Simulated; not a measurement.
Values are calculated unless marked as measured or tabulated.
Sn II, 49 electrons, occupied as [Kr] 4d10 5s1.75 5p1 6p0.25 (fractional occupations, a model configuration).

Level of theory: scalar-relativistic Kohn-Sham, exchange-only LDA, spin-polarised, spherical densities, finite nucleus; open shells are filled with parallel spins first (spin-orbit coupling, left out, can overturn this in heavy ions); Fermi nuclear charge, rms radius 4.6519 fm (a radial shooting solver on a logarithmic mesh with Libxc functionals).

Energy parts (eV):
part                   energy
total             -167801.660
kinetic            175240.427
electron-nucleus  -405674.729
Hartree             66832.395
exchange            -4199.752

Orbitals (lengths in bohr, moments of r in powers of bohr; r(max) is where P^2 peaks):
orbital  occ.  eigenvalue (eV)   r(max)
1s up       1        -28985.17  0.01880
1s down     1        -28985.13  0.01880
2s up       1        -4383.060   0.1062
2s down     1        -4383.050   0.1062
2p up       3        -3938.005  0.08496
2p down     3        -3937.987  0.08496
3s up       1        -851.5732   0.3080
3s down     1        -851.5470   0.3080
3p up       3        -706.1064   0.3012
3p down     3        -706.0785   0.3012
3d up       5        -481.3997   0.2508
3d down     5        -481.3758   0.2508
4s up       1        -141.6478   0.7450
4s down     1        -141.5924   0.7450
4p up       3         -97.5861   0.7878
4p down     3         -97.5107   0.7877
4d up       5         -34.0099   0.8875
4d down     5         -33.7893   0.8866
5s up       1         -18.7272    1.983
5s down  0.75         -17.4268    1.958
5p up       1         -11.0869    2.411
5p down     0          -9.6153    2.381
6s up       0          -4.7996    5.444
5d up       0          -3.6755    4.340
6s down     0          -3.6248    5.491
6p up    0.25          -3.3264    7.056
5d down     0          -2.3958    4.619
6p down     0          -2.2882    7.400
7p up       0          -1.4432    14.33
7p down     0          -1.1109    17.32

The highest occupied level is 6p up at -3.326 eV. The configuration is held as typed, so some empty levels lie below it. Summed over all electrons, <r^2> = 59.70 bohr^2, which gives a Langevin (diamagnetic) susceptibility term of -47.3 x 10^-6 cm^3/mol. The spin density at the nucleus is 9.165 e/bohr^3 (1s -0.031, 2s 0.042, 3s -0.010, 4s -0.099, 5s 9.263). The electron density at the nucleus is 1.957e+05 e/bohr^3 (large components only).

The run behind this took 0.22 s of wall time on one thread (processor not recorded).
